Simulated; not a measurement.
Species: C2H6N2, SMILES `C/N=C/N` with one electron removed (charge 1, multiplicity 2), formula C2H6N2.

Question: How many basis functions does frozen-core CCSD(T)/cc-pVTZ // B3LYP-D3(BJ)/def2-TZVP use, how many core orbitals are frozen, and how many electrons are correlated?

Answer: 204 basis functions and 4 frozen orbitals, which leaves 23 correlated electrons. Core time is of the order of an hour (a rough figure, from shared cores).
